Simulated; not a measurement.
The numbers below are computed, except where a source is named.
Q: Coulomb parameter of the 5f shell of the curium ion Cm3+ in the model configuration [Rn] 5f6 6d1, as a second difference U = [E(n + 0.25) + E(n - 0.25) - 2 E(n)] / (0.25)^2 with all orbitals relaxed. "Bare": the charge of the atom changes with n. "Screened": the 6d shell takes up the change at fixed total charge, which measures U(5f,5f) + U(6d,6d) - 2 U(5f,6d). Code: a radial shooting solver on a logarithmic mesh with Libxc functionals. Model: Dirac Kohn-Sham, PBE, spin-unpolarised, spherical densities, point nucleus; open shells are shared between the two j in proportion to 2j + 1. Estimate both.

A: U(bare) = 14.987 eV, U(screened by 6d) = 2.754 eV.

Run times: 5 timed runs behind this took 0.22 s of wall time each, on one thread (processor not recorded).
